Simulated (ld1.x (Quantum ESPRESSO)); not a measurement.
Configuration tests for zinc (ultrasoft)

* Element: Zn (Z = 30)
* Generator: ld1.x (Quantum ESPRESSO) 7.5
* Type: ultrasoft
* Functional: PBE
* Relativity: scalar-relativistic
* Frozen core: [Ar]
* Valence charge: 12
* Reference configuration: 3d10 4s2 4p0
* Partial waves: 4s (bound): rcut 1.65, rcutus 2.20 bohr; 4s channel at 0.4 Ry: rcut 1.65, rcutus 2.20 bohr; 4p (bound, empty): rcut 3.15, rcutus 3.40 bohr; 4p channel at 0.5 Ry: rcut 3.15, rcutus 3.40 bohr; 3d (bound): rcut 0.85, rcutus 1.00 bohr; 3d channel at 2.35 Ry: rcut 0.85, rcutus 1.00 bohr
* Local potential: all-electron potential smoothed inside 3.15 bohr (lloc = -1)
* Core correction: Bessel-smoothed model core, default radius (core density twice the valence density)
* Augmentation charge: built from norm-conserving waves at rcut, not smoothed further

Energies are relative to the spin-unpolarised reference configuration 3d10 4s2 4p0; without spin polarisation the order of configurations can differ from experiment.

Its overlap operator is not positive definite in a basis up to 400 Ry (lowest eigenvalue s -0.01), so the file is unfit for use: the generalised eigenproblem breaks down once the basis is large enough, and its test numbers describe a broken file.

| valence configuration | charge | ΔE all-electron (eV) | error AE − PS (meV) |
| --- | --- | --- | --- |
| 3d10 4s1 4p0 | +1 | 9.888 | -11 |
| 3d10 4s0 4p0 | +2 | 28.331 | -63 |
| 3d9 4s0 4p0 | +3 | 68.865 | -87 |
| 3d10 4s1 4p1 | 0 | 5.086 | -0.9 |
| 3d10 4s0 4p2 | 0 | 10.558 | +2.9 |
| 3d9 4s2 4p0 | +1 | 17.901 | -177 |
| 3d10 4s1.5 4p0 | +0.5 | 3.941 | -2.3 |

The ghost test of this file was not conclusive.

Timing: the calculation behind this needed 1.6 s of wall time on one thread (processor not recorded).
